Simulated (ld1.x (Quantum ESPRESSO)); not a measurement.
P: TM pseudisation with LDA (PZ), non-relativistic reference atom.

phosphorus (P), norm-conserving Troullier–Martins (Kleinman–Bylander form), made with ld1.x (Quantum ESPRESSO) 7.5 (LDA (PZ), non-relativistic). Core [Ne], reference 3s2 3p1 (charge +2). Waves: 3s (bound): rc 1.60 bohr; 3p (bound): rc 1.15 bohr; 3d channel at -0.1 Ry: rc 1.55 bohr. Local part: all-electron potential smoothed inside 0.90 bohr (lloc = -1). Core correction: none.

**Question.** Does the generator finish with these settings?

**Answer.** Yes, a potential is produced and its reference levels are reproduced.

**Question.** Estimate the cutoffs (Ry, on a coarse ladder) from which the occupation-weighted sum of valence levels, in a spherical-Bessel basis at the reference potential, stays within 10 and 1 mRy of its value at 400 Ry.

**Answer.** 80 Ry and 100 Ry.

**Question.** Does the potential have ghost states?

**Answer.** Ghost state, extra bound levels that the all-electron valence spectrum of the same l lacks: s at -35.0 eV. A true bound ghost makes a file unfit for plane-wave use.

**Question.** Which valence shell sets the plane-wave cutoff?

**Answer.** 3p: its level needs 100 Ry to come within 1 mRy, against 30 Ry for 3s.

Its largest configuration-test error is +55 meV (3s0 3p5). 7 of 9 tests not solved or not reliable. Not counted: 3s2 3p3 (spin-polarised) (solver errors, printed error -134 eV); 3s2 3p3.3 (pseudo-atom not self-consistent, printed error -115 eV); 3s2 3p3 (solver errors, printed error -104 eV); 4 more.

Run time: the calculation behind this took 3.8 s of wall time on one thread (processor not recorded).
